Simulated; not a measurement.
Species: Eu2+. Configuration: [Xe] 4f6 5f1 (not the ground configuration). Calculated with a radial shooting solver on a logarithmic mesh with Libxc functionals: scalar-relativistic Kohn-Sham, LDA (Slater exchange, Perdew-Wang correlation), spin-polarised, spherical densities, finite nucleus; open shells are filled with parallel spins first (spin-orbit coupling, left out, can overturn this in heavy ions); Fermi nuclear charge, rms radius 5.1115 fm.

Unscreened Slater integrals over Kohn-Sham orbitals (hartree). They are taken over the spin-up orbitals.

F0(5f,5f): 0.16316
F2(5f,5f): 0.088404
F4(5f,5f): 0.058617
F6(5f,5f): 0.043220
F0(5f,4f): 0.21183
F2(5f,4f): 0.016817
F4(5f,4f): 0.0056485
F6(5f,4f): 0.0033714
G0(5f,4f): 0.0057408
G2(5f,4f): 0.0052996
G4(5f,4f): 0.0037187
G6(5f,4f): 0.0027733
F0(5f,5p): 0.20737
F2(5f,5p): 0.033919
G2(5f,5p): 0.0070708
G4(5f,5p): 0.0050271
F0(5f,5s): 0.20837
G3(5f,5s): 0.0028176
F0(4f,4f): 1.0714
F2(4f,4f): 0.50467
F4(4f,4f): 0.31565
F6(4f,4f): 0.22680
F0(4f,5p): 0.69380
F2(4f,5p): 0.24531
G2(4f,5p): 0.13002
G4(4f,5p): 0.10041
F0(4f,5s): 0.77373
G3(4f,5s): 0.15034
F0(5p,5p): 0.58146
F2(5p,5p): 0.31378
F0(5p,5s): 0.61995
G1(5p,5s): 0.41547
F0(5s,5s): 0.66974

Derived for the open shells (J is the average intra-shell exchange parameter used in DFT+U). 4f: F4/F2 = 0.625, F6/F2 = 0.449, J = (286 F2 + 195 F4 + 250 F6)/6435 = 0.04081 hartree. 5f: F4/F2 = 0.663, F6/F2 = 0.489, J = (286 F2 + 195 F4 + 250 F6)/6435 = 0.007384 hartree.

The calculation behind this took 0.27 s on one thread (processor not recorded).
